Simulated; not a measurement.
`O=C[SiH2][CH2][InH2]` + `F[SiH3]` → `O=C[SiH2][SiH2]F` + `[CH3][InH2]`  (formal exchange of groups at the Si–C bond)

Calculated with an electronic-structure code (gas phase, PBE0-D4/def2-TZVP geometries, no zero-point term in ΔE). CCSD(T)/CBS is the MP2 limit (def2-TZVPP, def2-QZVPP) plus CCSD(T) − MP2 in def2-TZVPP, frozen cores. This one scheme is used for every species. Functionals use def2-TZVPP. B3LYP here is the variant with VWN-RPA as its local correlation; programs differ in this. Elements past krypton have def2 core potentials. For In outer-core shells are correlated without core-valence functions, which leaves a few kJ/mol of doubt a bond. Each species was taken in one conformer, which may not be the lowest.

```csv
level,ΔE (kJ/mol)
r2SCAN,17.8
B3LYP,15.3
```

Q: What does CCSD(T)/CBS give? (An estimate is asked.)

A: The calculation gave: +25.9 kJ/mol. The listed levels differ from it by -8.1, -10.6 kJ/mol.

Largest T1 diagnostic among the species: 0.015.

From PBE to PBE0 (25 % exact exchange), in def2-TZVPP and without D4, ΔE moves by +4.4 kJ/mol.

CCSD(T)/CBS has its own doubt, a few kJ/mol and more with outer-core shells, so smaller differences from it don't rank the levels.

Wall-clock times of runs on species here: PBE0-D4/def2-TZVP vibrational analysis (2 runs), 7.5 to 88 s each. They ran on 2 threads (processor not recorded). Development build of the program.
